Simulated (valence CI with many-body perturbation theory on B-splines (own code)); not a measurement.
## Ladder of approximations for Og⁸⁵⁺

Calculated by valence CI with perturbative core correlation (CI+MBPT): five valence electrons over a frozen Dirac-Fock core [Ar] 3d10, radial functions for each j: 9 s, 9 p, 8 d, 6 f, 3 g, 1 h, with the one-electron correlation potential Σ1 (screened to all orders), the two-electron term Σ2, the three-electron term Σ3, Breit, model QED; selected single and double excitations, second order for the rest (own B-spline code, finite nucleus).

No measured spectrum was set against this ion. As an estimate, large intervals hold to a few tenths of a per cent, small ones and those within an open d or f shell to about a per cent. Among the levels kept, up to 640 cm⁻¹ of a level comes from second order outside the variational space, and about a tenth of that is noise between levels of different J, which matters for small intervals. The start configuration was taken from a lighter ion of the sequence.

Each rung adds one term. CI alone is the Dirac-Coulomb CI over the frozen core; QED comes last and gives the full result, which names the levels. Energies are above (4s^2 4p1/2^2 4p3/2) J=3/2 on the same rung, in × 10³ cm⁻¹.

Levels are named by their leading jj configuration (3d3/2^4 stands for four electrons in 3d with j = 3/2), which in mixed levels can hold well under half, so a name can repeat and another be missing. Letters in brackets count levels of one name in rising energy.

```tsv
Level	CI alone	+ Σ1	+ Σ2	+ Σ3	+ Breit	Full
(4s^2 4p1/2^2 4d3/2) J=3/2	2638.8	2634.5	2631.6	2631.6	2632.5	2611.1
(4s^2 4p1/2^2 4d5/2) J=5/2	4557.7	4556.2	4548.3	4548.1	4523.1	4504.8
(4s^2 4p1/2^2 4f5/2) J=5/2	7323.4	7320.7	7312.6	7309.7	7274.9	7251.6
(4s^2 4p1/2^2 4f7/2) J=7/2	7953.4	7952.9	7945.7	7942.4	7890.5	7869.2
(4s^2 4p1/2 4p3/2^2) J=3/2	10577	10586	10595	10595	10480	10479
(4s^2 4p1/2 4p3/2^2) J=5/2	10652	10661	10669	10669	10551	10550
(4s^2 4p1/2 4p3/2^2) J=1/2	10759	10768	10775	10775	10661	10660
(4s 4p1/2^2 4p3/2^2) J=5/2	12392	12398	12404	12406	12353	12298
(4s 4p1/2^2 4p3/2^2) J=1/2	12630	12636	12638	12639	12588	12534
(4s 4p1/2^2 4p3/2^2) J=3/2	12646	12652	12652	12652	12597	12545
(4s^2 4p1/2 4p3/2 4d3/2) J=5/2 [a]	13193	13198	13204	13204	13086	13064
(4s^2 4p1/2 4p3/2 4d3/2) J=3/2 [a]	13210	13215	13220	13221	13105	13082
(4s^2 4p1/2 4p3/2 4d3/2) J=1/2 [a]	13210	13214	13220	13221	13107	13085
(4s^2 4p1/2 4p3/2 4d3/2) J=7/2	13279	13284	13290	13290	13169	13147
(4s^2 4p1/2 4p3/2 4d3/2) J=5/2 [b]	13519	13524	13520	13520	13401	13379
(4s^2 4p1/2 4p3/2 4d3/2) J=3/2 [b]	13552	13557	13550	13549	13436	13412
(4s^2 4p1/2 4p3/2 4d3/2) J=1/2 [b]	13564	13569	13563	13563	13449	13426
(4s^2 4p1/2 4p3/2 4d5/2) J=7/2 [a]	14982	14989	14995	14996	14855	14836
(4s 4p1/2^2 4p3/2 4d3/2) J=5/2 [a]	15000	15001	15006	15007	14956	14880
```

Task: How does the ionisation energy move along the ladder, and which term matters most?

Result: CI alone 7588.3, + Σ1 7590.2, + Σ2 7591.2, + Σ3 7590.7, + Breit 7582.5, + QED 7580.2 eV. The largest step is Breit, -8.2 eV.

Run time: the run behind this took 6.9 min on one thread of Arm Neoverse N1. The host was shared with other jobs, which can slow a run.
